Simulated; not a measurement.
Isolated molecules relaxed with PBE0-D4/def2-TZVP; ΔE leaves out vibrations. CBS: MP2 limit from def2 TZ/QZ plus the TZ coupled-cluster correction, frozen cores. Functionals use def2-TZVPP. B3LYP here is the variant with VWN-RPA as its local correlation; programs differ in this. For Ge outer-core shells are correlated without core-valence functions, which leaves a few kJ/mol of doubt a bond. Scalar relativity is left out up to krypton. Each species was taken in one conformer, which may not be the lowest.

Consider the substitution at a C–Ge bond: `[CH3][GeH]([F])[CH2]F` + `OC(F)[SiH3]` → `FCOC(F)[SiH3]` + `[CH3][GeH2][F]`.

```csv
level,ΔE (kcal/mol)
B3LYP-D4,3.0
SCS-MP2/def2-QZVPP,3.2
```

Question: What does CCSD(T)/CBS give? (Best estimate.)

Answer: Computed: +3.6 kcal/mol. The listed levels differ from it by -0.6, -0.4 kcal/mol.

Largest T1 diagnostic among the species: 0.012.

In def2-TZVPP, CCSD(T) changes the Hartree–Fock value by +3.1 kcal/mol (the triples alone add +0.0 kcal/mol) and MP2 changes it by +4.0 kcal/mol.

CCSD(T)/CBS has its own doubt, a few kJ/mol and more with outer-core shells, so smaller differences from it don't rank the levels.

Wall times of runs on species here (8 to 12 atoms): PBE0-D4/def2-TZVPP single point (4 runs), 2.1 to 4.5 s each; CCSD(T)/def2-TZVPP single point (4 runs), 52 s to 8.3 min each. They ran on 2 to 4 threads of Arm Neoverse V1 (where recorded). Some hosts were shared with other jobs. The program was a development build.
